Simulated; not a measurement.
A set of 12 reactions (atomization), with CCSD(T)/CBS values in kJ/mol:

```json
{"reaction": "`N[C]1(F)[CH2][GeH2]1` → 2 C• + F• + Ge• + 6 H• + N•", "ΔE": "3833.6"}
{"reaction": "`[NH2][GeH2][CH2]O` → C• + Ge• + 7 H• + N• + O•", "ΔE": "3675.9"}
{"reaction": "`CB(N)[SiH2][SiH3]` → B• + C• + 10 H• + N• + 2 Si•", "ΔE": "5126.2"}
{"reaction": "`[BH2][AlH][O][SiH2]C` → Al• + B• + C• + 8 H• + O• + Si•", "ΔE": "4480.1"}
{"reaction": "`[CH3][Al]([OH])[SiH2]F` → Al• + C• + F• + 6 H• + O• + Si•", "ΔE": "3937.0"}
{"reaction": "`[NH2][Sn][SH]` → 3 H• + N• + S• + Sn•", "ΔE": "1791.4"}
{"reaction": "`C=CB(N)CF` → B• + 3 C• + F• + 7 H• + N•", "ΔE": "5263.6"}
{"reaction": "`B/C(O)=C(/O)[SiH3]` → B• + 2 C• + 7 H• + 2 O• + Si•", "ΔE": "4845.7"}
{"reaction": "`Cl[SiH](Cl)Cl` → 3 Cl• + H• + Si•", "ΔE": "1567.7"}
{"reaction": "`Br[SiH]1BC1` → B• + Br• + C• + 4 H• + Si•", "ΔE": "2685.9"}
{"reaction": "`C1=[N][Zn][O]1` → C• + H• + N• + O• + Zn (atom)", "ΔE": "1646.5"}
{"reaction": "`C[CH2][Al]([F])[Br]` → Al• + Br• + 2 C• + F• + 5 H•", "ΔE": "3791.3"}
```

Program: an electronic-structure code. Geometries: PBE0-D4/def2-TZVP. ΔE: electronic, gas phase. CBS: MP2 limit from def2 TZ/QZ plus the TZ coupled-cluster correction, frozen cores. Small cases extrapolate CCSD(T) itself. Functionals use def2-TZVPP. B3LYP here is the variant with VWN-RPA as its local correlation; programs differ in this. Open shells (•) are unrestricted, without spin–orbit coupling. Spin–orbit coupling would lower the free atoms: a little for Al, B, C, Cl, F, O, S, Si; clearly for Br, Ge; strongly for Sn. def2 core potentials past Kr. For Br, Ge, Sn outer-core shells are correlated without core-valence functions, so the limit isn't a true one: a few kJ/mol of doubt a bond, and 10 to 20 or more in all where bonds break to atoms. Scalar relativity is left out up to krypton. Each species was taken in one conformer, which may not be the lowest.

Question: Give the mean, mean absolute and largest difference (level minus CCSD(T)/CBS, kJ/mol) for: PBE-D4, r2SCAN-D4, B3LYP-D4, B2PLYP, r2SCAN, PBE0, MP2/def2-TZVPP, SCS-MP2/def2-TZVPP, CCSD/def2-TZVPP, HF/def2-QZVPP, MP2/def2-QZVPP, SCS-MP2/def2-QZVPP, HF/CBS(def2), CCSD/CBS(def2). (Best estimate.)

Answer: the program gave:
| level | mean | mean absolute | largest |
| --- | --- | --- | --- |
| PBE-D4 | 60.9 | 63.1 | 162.8 |
| r2SCAN-D4 | 10.4 | 19.0 | 40.1 |
| B3LYP-D4 | -7.5 | 20.7 | -47.1 |
| B2PLYP | -43.9 | 43.9 | -62.5 |
| r2SCAN | 5.3 | 16.5 | 36.0 |
| PBE0 | -22.3 | 32.1 | -73.9 |
| MP2/def2-TZVPP | -41.3 | 46.2 | -121.3 |
| SCS-MP2/def2-TZVPP | -58.0 | 58.0 | -89.6 |
| CCSD/def2-TZVPP | -155.8 | 155.8 | -214.9 |
| HF/def2-QZVPP | -985.6 | 985.6 | -1376.4 |
| MP2/def2-QZVPP | 17.5 | 30.9 | 72.2 |
| SCS-MP2/def2-QZVPP | 7.8 | 10.8 | 34.1 |
| HF/CBS(def2) | -984.6 | 984.6 | -1375.5 |
| CCSD/CBS(def2) | -56.8 | 56.8 | -83.7 |

The largest T1 diagnostic in the set is 0.027, for `C1=[N][Zn][O]1` (customary mark 0.02).

CCSD(T)/CBS is a level of theory with its own doubt, and the functionals carry their triple-zeta basis error, so these figures describe this set and don't rank the functionals.

Wall times of runs on species here (5 to 15 atoms): PBE-D4/def2-TZVPP single point (12 runs), 1.1 to 6 s each; B3LYP-D4/def2-TZVPP single point (12 runs), 2.1 to 12 s each; r2SCAN-D4/def2-TZVPP single point (12 runs), 2.4 to 13 s each; MP2/def2-QZVPP single point (10 runs), 14 to 49 s each; PBE0-D4/def2-TZVP relaxation (12 runs), 6.5 to 91 s each; CCSD(T)/def2-TZVPP single point (11 runs), 17 s to 16 min each. They ran on 2 to 4 threads of various AMD EPYC, Arm Neoverse and Intel Xeon processors (where recorded). Some hosts were shared, and the program was a development build.
